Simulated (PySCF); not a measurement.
## 17O chemical shifts

PySCF calculation with geometry: GFN2-xTB and shielding tensors at PBE0/pcSseg-1 (GIAO); non-relativistic Hamiltonian, fast rotation and ring inversion assumed for equivalent nuclei, isolated molecule, single conformer.

Shieldings were converted by a linear fit to measured shifts: 17O: δ = 266.70 − 0.911σ (rms 10.7 ppm, 155 shifts, 12.2 ppm with the 3 outliers that the fit left out vs liquid water, solution or neat liquid). A few per cent of atoms miss by over 2 rms, more outside the fitted compound classes.

Task: Give the 17O shifts of `NC(=O)[C@H]1CCCO1`, `CC(=O)[C@H](C)C(N)=O`, `CO[Si](N)(OC)OCC#N`, `C=C1[SiH2]N(C)C[C@H]1C(N)=O`, `C=C(CO)CNC=O`, `COC/C=N/C(C)=O`.

Result: 
```csv
compound,environment,δ (ppm)
[NH2:1][C:2](=[O:3])[C@H:4]1[CH2:5][CH2:6][CH2:7][O:8]1,O3: amide-type carbonyl oxygen,315.9
[NH2:1][C:2](=[O:3])[C@H:4]1[CH2:5][CH2:6][CH2:7][O:8]1,O8: ether oxygen,13.9
[CH3:1][C:2](=[O:3])[C@H:4]([CH3:5])[C:6]([NH2:7])=[O:8],O3: ketone oxygen,561.1
[CH3:1][C:2](=[O:3])[C@H:4]([CH3:5])[C:6]([NH2:7])=[O:8],O8: amide-type carbonyl oxygen,339.1
[CH3:1][O:2][Si:3]([NH2:4])([O:5][CH3:6])[O:7][CH2:8][C:9]#[N:10],"O7: oxygen bonded to C, Si",-2.0
[CH3:1][O:2][Si:3]([NH2:4])([O:5][CH3:6])[O:7][CH2:8][C:9]#[N:10],"O2/5: oxygen bonded to C, Si (×2)",-19.5
C=C1[SiH2]N(C)C[C@H]1C(N)=O,amide-type carbonyl oxygen,334.4
[CH2:1]=[C:2]([CH2:3][OH:4])[CH2:5][NH:6][CH:7]=[O:8],O8: amide-type carbonyl oxygen,330.8
[CH2:1]=[C:2]([CH2:3][OH:4])[CH2:5][NH:6][CH:7]=[O:8],O4: alcohol oxygen,15.9
[CH3:1][O:2][CH2:3]/[CH:4]=[N:5]/[C:6]([CH3:7])=[O:8],O8: amide-type carbonyl oxygen,430.1
[CH3:1][O:2][CH2:3]/[CH:4]=[N:5]/[C:6]([CH3:7])=[O:8],O2: ether oxygen,-21.5
```

Task: Order these by 17O shift, lowest first.
A. Nc1coc([SiH3])c1
B. CCCC(=O)N(C)C
C. N#C[SiH2]OC1CC1
D. Cc1ncc(C=O)s1

Result: C (-14.6 ppm, oxygen bonded to C, Si), A (232.5 ppm, aromatic ring oxygen), B (336.4 ppm, amide-type carbonyl oxygen), D (558.3 ppm, aldehyde oxygen).

In solution the two oxygens of a carboxylic acid give one averaged line by proton exchange, and hydrogen bonding shields acid and N–H amide carbonyl oxygens by tens of ppm; neither is in these numbers.

Time and hardware: 9 timed runs behind this (PBE0/pcSseg-1 NMR shielding; inputs of 13 to 22 atoms) took 24 s to 1.8 min of wall time each (median 27 s), on one thread of various Arm Neoverse and Intel Xeon processors (where recorded). Some hosts were shared, so the times are rough.
